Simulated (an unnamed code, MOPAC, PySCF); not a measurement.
Torsion H4–C1–Ga2–C3 in C2H7Ga (SMILES [CH3][GaH][CH3]); at each angle all else is relaxed with GFN2-xTB, and the levels are single points there.
Geometry at 60° (charge 0, multiplicity 1):
```xyz
10

C      1.7807     0.2955     0.1991
Ga     0.2294    -0.5286    -0.8257
C     -0.8462    -2.1432    -0.2202
H      2.5832    -0.4357     0.3366
H      2.2007     1.1670    -0.3105
H      1.4587     0.6089     1.1970
H     -0.1838     0.1374    -2.2153
H     -0.7955    -2.9589    -0.9474
H     -1.9038    -1.8971    -0.0870
H     -0.4657    -2.5194     0.7350
```
Energies count from the point at 60°.

Frozen-core correlation. Filled d and f shells under p-block atoms count as core. CBS: X⁻³ extrapolation of the correlation energy, Hartree–Fock from the larger set. Rows in 3-21G, 6-31G* carry no dispersion term and start afresh at each structure (6-31G* with six Cartesian d functions); the Pople sets are all-electron and without relativity. The state reached by AM1 isn't checked.

Run with the unnamed code (Gaussian orbitals); MOPAC for AM1 (differences of heats of formation); PySCF for 3-21G rows, 6-31G* rows, the dispersion terms. Values without a source in brackets are computed.

Energies in meV.

| dihedral (°) | AM1 | HF/3-21G | HF/6-31G* | B3LYP-D4/def2-TZVPP | MP2/CBS(cc-pVTZ, cc-pVQZ) + ΔCCSD(T)/cc-pVTZ |
|---|---|---|---|---|---|
| 0 | -2.4 | 2.7 | 0.5 | 1.2 | 1.6 |
| 20 | -1.6 | 2.1 | 0.6 | 1.2 | 1.4 |
| 40 | -0.3 | 1.0 | 0.5 | 0.7 | 0.8 |
| 60 | 0.0 | 0.0 | 0.0 | 0.0 | 0.0 |
| 80 | -0.7 | 1.0 | 0.5 | 0.7 | 0.7 |
| 100 | -1.7 | 2.3 | 0.7 | 1.3 | 1.5 |
| 120 | -2.6 | 2.7 | 0.5 | 1.2 | 1.6 |

The unnamed code is a program for electronic structure.
